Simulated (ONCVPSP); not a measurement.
**Tl: ONCV pseudisation with LDA (Perdew-Wang 92), scalar-relativistic reference atom.**

```json
{
 "Element": "Tl",
 "Generator": "ONCVPSP 4.0.1",
 "Type": "optimised norm-conserving Vanderbilt (ONCV)",
 "Functional": "LDA (Perdew-Wang 92)",
 "Relativity": "scalar-relativistic",
 "Frozen core": "[Xe] 4f14",
 "Valence charge": "13",
 "Reference configuration": "5d10 6s2 6p1",
 "Partial waves": "6s: rc 2.25 bohr, ncon 4, nbas 7, qcut 2.7 1/bohr, 1 projector; 6p: rc 2.60 bohr, ncon 4, nbas 7, qcut 3.7 1/bohr, 2 projectors, debl 3.3 Ha; 5d: rc 1.70 bohr, ncon 4, nbas 9, qcut 9 1/bohr, 2 projectors, debl 3.9 Ha",
 "Local potential": "polynomial inside 1.40 bohr (lpopt 5, dvloc0 0 Ha)",
 "Core correction": "Teter function fitted to the true core (icmod 2), fcfact 0.65"
}
```

All-electron outer shells of the reference configuration (LDA (PZ), scalar-relativistic, ld1.x):

```tsv
shell	level (eV)	outermost node (bohr)	outermost maximum (bohr)
4f	-114.41	–	0.36
5p	-76.26	0.50	0.90
5d	-15.62	0.53	1.11
6s	-9.83	1.04	2.08
6p	-2.58	1.23	2.91
```

Task: Estimate the cutoffs (Ha) at which the residual kinetic energy of the hardest occupied pseudo-wave falls to 1 and 0.1 mHa per electron.

Result: 25 Ha and 29 Ha.

Task: Does the potential have ghost states?

Result: Ghosts flagged at negative energy: s at -132.2 eV; GHOST(+) flagged for p at 33.5 eV. A true bound ghost makes a file unfit for plane-wave use.

Task: Which valence shell sets the plane-wave cutoff?

Result: 5d: 25 Ha for 1 mHa per electron, against 17 Ha for 6s.

Its largest configuration-test error is -11 meV (5d10 6s1 6p0). 2 of 4 tests not solved or not reliable.

The ONCVPSP run behind this took 4.9 s of wall time on one thread (processor not recorded).
